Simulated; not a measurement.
The same path of C₄H₉FGe (15 atoms, charge 0, multiplicity 1) was run twice with different band settings. Lost on the way: C3–H9. Made: C1–H9.

Method: RHF/def2-SVP.

Relaxed end points:

```xyz
15
Properties=species:S:1:pos:R:3
C 0.253 -1.112 1.770
C 0.494 -0.253 0.788
C 1.157 1.067 1.072
F 0.619 2.049 0.285
Ge 0.021 -0.667 -1.081
C -1.545 0.349 -1.674
H -0.178 -2.090 1.590
H 0.482 -0.882 2.807
H 1.037 1.366 2.113
H 2.222 1.020 0.841
H -0.270 -2.177 -1.143
H 1.229 -0.355 -1.980
H -1.344 1.418 -1.605
H -1.792 0.101 -2.708
H -2.407 0.116 -1.047
```

```xyz
15
Properties=species:S:1:pos:R:3
C -0.014 -0.464 1.808
C 0.691 0.138 0.614
C 1.636 1.051 0.742
F 2.039 1.519 1.916
Ge 0.212 -0.445 -1.195
C -1.658 -0.006 -1.598
H -1.093 -0.298 1.749
H 0.343 -0.035 2.744
H 0.145 -1.544 1.846
H 2.180 1.510 -0.071
H 0.413 -1.968 -1.298
H 1.153 0.252 -2.193
H -1.819 1.071 -1.532
H -1.917 -0.333 -2.606
H -2.333 -0.499 -0.897
```

Common settings: movable images 7; spring 5.0 eV/Å²; start path through a guess of the saddle point; force threshold 0.05 eV/Å; end points relaxed.

| run | climbing image | optimiser | iteration limit |
| --- | --- | --- | --- |
| 1 | yes | quadratic models (default) | 58 |
| 2 | from the first iteration | lbfgs | 60 |

(1) What does each run give, and how far can it be trusted?

Results:

(1) Run 1: converged after 27 iterations, highest image 4.794 eV above the first end. The profile has 2 maxima (images 2, 5) with wells between them (image 3): this band takes more than one step, which may be the mechanism or a detour left from its start path. Neighbouring images differ by up to 4.7 eV, so the band resolves the path poorly. A vibrational analysis at the climbing image gives one clearly imaginary mode, 2007i cm⁻¹: a first-order saddle point.
Run 2: not converged after 60 iterations, highest image 4.811 eV above the first end. The band didn't meet its force threshold, so its energies are provisional: the largest band force was still 0.06 eV/Å, and over the last iterations the top stayed at 4.81 eV.
The orbitals stay closed-shell, which can raise the energy where a bond breaks towards radicals; this wasn't checked here.

Run times: 5 timed runs behind this (1 unconverged or failed) lasted 76 s to 25 min of wall time each (median 4.8 min), on 2 threads of Arm Neoverse V1. Launch command: `dft run input.yaml --threads 2 --pin off --max-ram 3072MiB --backend cpu --events-out ev --progress --plain --runs-dir out`. The hosts were shared with other jobs. The program was a development build.
